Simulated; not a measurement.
`FBS` + `FCS` → `FBSCF` + H₂S  (ligand exchange at a B–S bond)

Program: an electronic-structure code. Geometries: PBE0-D4/def2-TZVP. ΔE: electronic, gas phase. CCSD(T)/CBS is the MP2 limit (def2-TZVPP, def2-QZVPP) plus CCSD(T) − MP2 in def2-TZVPP, frozen cores. This one scheme is used for every species. DFT in def2-TZVPP. HSE06 is defined as in plane-wave codes. Each species was taken in one conformer, which may not be the lowest.

```
         level  ΔE (kJ/mol)  difference from CCSD(T)/CBS
       PBE0-D4          2.4                          1.2
      HSE06-D4          2.5                          1.3
       ωB97X-V          1.9                          0.7
          BLYP          5.1                          3.9
        r2SCAN          2.5                          1.3
       r2SCANh          2.6                          1.4
   HF/def2-SVP          3.9                          2.7
 HF/def2-QZVPP          4.5                          3.3
 MP2/CBS(def2)          1.4                          0.2
CCSD/CBS(def2)          1.9                          0.7
   CCSD(T)/CBS          1.2                            0
```

Largest T1 diagnostic among the species: 0.014.

In def2-TZVPP, CCSD(T) changes the Hartree–Fock value by −3.3 kJ/mol (the triples alone add −0.7 kJ/mol) and MP2 changes it by −3.0 kJ/mol. Leaving LDA and LC-ωPBE aside and taking each functional with its dispersion term where it has one, the values, not all of them listed here, spread over 1.7 kJ/mol, from BLYP-D4 to B2PLYP.

CCSD(T)/CBS has its own doubt, a few kJ/mol and more with outer-core shells, so smaller differences from it don't rank the levels.

Wall times of runs on species here (3 to 8 atoms): CCSD(T)/def2-SVP single point (4 runs), 0.15 to 4.9 s each; LC-wPBE/def2-TZVPP single point (2 runs), 1.4 to 4.2 s each; CCSD(T)/def2-TZVPP single point (4 runs), 0.3 s to 2.3 min each; CCSD(T)/def2-QZVPP single point (2 runs), 8 s to 3.1 min each. They ran on 2 threads of Arm Neoverse V1 (where recorded). Some hosts were shared, so the times are rough. The program was a development build.
